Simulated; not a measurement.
A set of 12 reactions (ligand exchange), with CCSD(T)/CBS values in kJ/mol:

```csv
reaction,ΔE
`C[CH2][AlH][SiH3]` + HBr → `[SiH3][AlH][Br]` + `CC`,-187.5
`C[O][Ga]([F])[SH]` + HCl → `[F][Ga]([SH])[Cl]` + CH₃OH,-57.7
`[F][Al]([Cl])[Br]` + H₂S → `[F][Al]([SH])[Cl]` + HBr,43.3
`[GaH2][NH]B1CS1` + H₂S → `[SH][GaH2]` + `NB1CS1`,-45.8
`C#C[SiH2][GaH2]` + CH₃NH₂ → `C[NH][GaH2]` + `C#C[SiH3]`,-45.6
`[SiH3]C1(Cl)C[SiH2]1` + `[OH][SnH3]` → `[SiH3][O][SnH3]` + `ClC1C[SiH2]1`,-95.1
`NC(N)(N)[SiH3]` + `O=C(O)O` → `O=C(O)O[SiH3]` + `NC(N)N`,-114.4
`CC(=O)O[SiH](F)F` + `S[SiH2]Cl` → `F[SiH](F)S[SiH2]Cl` + `CC(=O)O`,36.4
`[GaH2][AsH2]` + `O[SiH3]` → `[SiH3]O[AsH2]` + `[GaH3]`,98.4
`C#C[SiH2][AlH2]` + `[OH][AlH][SiH3]` → `[AlH2][SiH2][O][AlH][SiH3]` + `C#C`,-111.4
`[OH][SnH2][SiH2]Cl` + PH₃ → `P[SiH2]Cl` + `[OH][SnH3]`,1.6
`[BH2][AlH][N](C)[SiH3]` + CH₃OH → `[BH2][AlH][O]C` + `CN[SiH3]`,-32.4
```

Computed with an electronic-structure code on PBE0-D4/def2-TZVP structures; ΔE is electronic, products minus reactants. CBS: MP2 limit from def2 TZ/QZ plus the TZ coupled-cluster correction, frozen cores. This one scheme is used for every species. DFT in def2-TZVPP. B3LYP here is the variant with VWN-RPA as its local correlation; programs differ in this. def2 core potentials past Kr. For As, Br, Ga, Sn outer-core shells are correlated without core-valence functions, which leaves a few kJ/mol of doubt a bond. Scalar relativity is left out up to krypton. One conformer a species, not always the lowest. Close contacts that the SMILES don't draw, and that count in the energies: H···Al 1.82 Å in `[AlH2][SiH2][O][AlH][SiH3]`.

Task: Give the mean, mean absolute and largest difference (level minus CCSD(T)/CBS, kJ/mol) for: r2SCAN-D4, PBE0-D4, B3LYP-D4, ωB97M-V, B2PLYP, r2SCAN, PBE0, B3LYP, HF/def2-TZVPP, MP2/def2-TZVPP, CCSD(T)/def2-TZVPP, HF/def2-QZVPP, MP2/CBS(def2), CCSD/CBS(def2). (Best estimate.)

Result: The calculation gave: 
```json
{"level": "r2SCAN-D4", "mean": "-2.6", "mean absolute": "4.5", "largest": "-11.9"}
{"level": "PBE0-D4", "mean": "-0.5", "mean absolute": "7.3", "largest": "16.1"}
{"level": "B3LYP-D4", "mean": "-0.6", "mean absolute": "4.5", "largest": "11.7"}
{"level": "ωB97M-V", "mean": "-2.1", "mean absolute": "3.8", "largest": "-9.0"}
{"level": "B2PLYP", "mean": "-1.6", "mean absolute": "5.1", "largest": "18.8"}
{"level": "r2SCAN", "mean": "-2.9", "mean absolute": "4.5", "largest": "-10.7"}
{"level": "PBE0", "mean": "-1.1", "mean absolute": "6.4", "largest": "15.8"}
{"level": "B3LYP", "mean": "-1.3", "mean absolute": "7.8", "largest": "30.1"}
{"level": "HF/def2-TZVPP", "mean": "-5.4", "mean absolute": "18.7", "largest": "50.4"}
{"level": "MP2/def2-TZVPP", "mean": "-0.5", "mean absolute": "2.2", "largest": "-6.8"}
{"level": "CCSD(T)/def2-TZVPP", "mean": "0.4", "mean absolute": "2.6", "largest": "-5.2"}
{"level": "HF/def2-QZVPP", "mean": "-5.7", "mean absolute": "19.0", "largest": "48.9"}
{"level": "MP2/CBS(def2)", "mean": "-0.8", "mean absolute": "2.2", "largest": "-6.4"}
{"level": "CCSD/CBS(def2)", "mean": "-0.4", "mean absolute": "2.7", "largest": "7.3"}
```

The largest T1 diagnostic in the set is 0.015, for `C[NH][GaH2]` (customary mark 0.02).

CCSD(T)/CBS is a level of theory with its own doubt, and the functionals carry their triple-zeta basis error, so these figures describe this set and don't rank the functionals.

Wall-clock times of runs on species here (2 to 14 atoms): PBE0-D4/def2-TZVPP single point (44 runs), 0.2 to 7 s each on 2 to 4 threads, plus one NVIDIA H100 GPU for one of the runs; r2SCAN-D4/def2-TZVPP single point (44 runs), 0.45 to 11 s each on 2 to 4 threads, plus one NVIDIA H100 GPU for one of the runs; wB97M-V/def2-TZVPP single point (44 runs), 0.7 to 24 s each on 2 to 4 threads, plus one NVIDIA H100 GPU for one of the runs; CCSD(T)/def2-QZVPP single point (10 runs), 0.95 s to 4.8 min each on 2 to 4 threads, plus one NVIDIA H100 GPU for one of the runs; PBE0-D4/def2-TZVP relaxation (44 runs), 0.6 s to 2.7 min each on 2 to 4 threads, plus one NVIDIA H100 GPU for 3 of the runs; PBE0-D4/def2-TZVP vibrational analysis (39 runs), 1.5 s to 5 min each on 2 to 4 threads, plus one NVIDIA H100 GPU for 3 of the runs. They ran on various AMD EPYC, Arm Neoverse and Intel Xeon processors (where recorded). Some hosts and some GPUs were shared, so the times are rough. The program was a development build.
